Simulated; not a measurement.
Gas-phase electronic energies from the program, PBE0-D4/def2-TZVP geometries. CCSD(T)/CBS adds triple-zeta CCSD(T) − MP2 to the extrapolated MP2 energy (def2 sets, frozen cores). DFT in def2-TZVPP. For Ga, Ge outer-core shells are correlated without core-valence functions, which leaves a few kJ/mol of doubt a bond. Scalar relativity is left out up to krypton. One conformer a species, not always the lowest.

Reaction (formal exchange of groups at a Ge–Ga bond): `[F][GeH2][GaH2]` + `CC(C)CCl` → `[F][GeH2][CH2]Cl` + `C[CH](C)[GaH2]`

| level | ΔE (eV) |
| --- | --- |
| PBE-D4 | 0.62 |
| B2PLYP | 0.58 |

Q: What does CCSD(T)/CBS give? (Estimate.)

A: The calculation gave: +0.52 eV. The listed levels differ from it by 0.10, 0.06 eV.

Largest T1 diagnostic among the species: 0.013.

In def2-TZVPP, CCSD(T) changes the Hartree–Fock value by −0.09 eV (the triples alone add −0.01 eV) and MP2 changes it by −0.14 eV.

CCSD(T)/CBS has its own doubt, a few kJ/mol and more with outer-core shells, so smaller differences from it don't rank the levels.

Wall times of runs on species here (7 to 14 atoms): PBE-D4/def2-TZVPP single point (4 runs), 2 to 4.5 s each; PBE0-D4/def2-TZVP vibrational analysis (3 runs), 79 s to 5 min each. They ran on 2 to 4 threads of various AMD EPYC, Arm Neoverse and Intel Xeon processors. The hosts were shared, and the program was a development build.
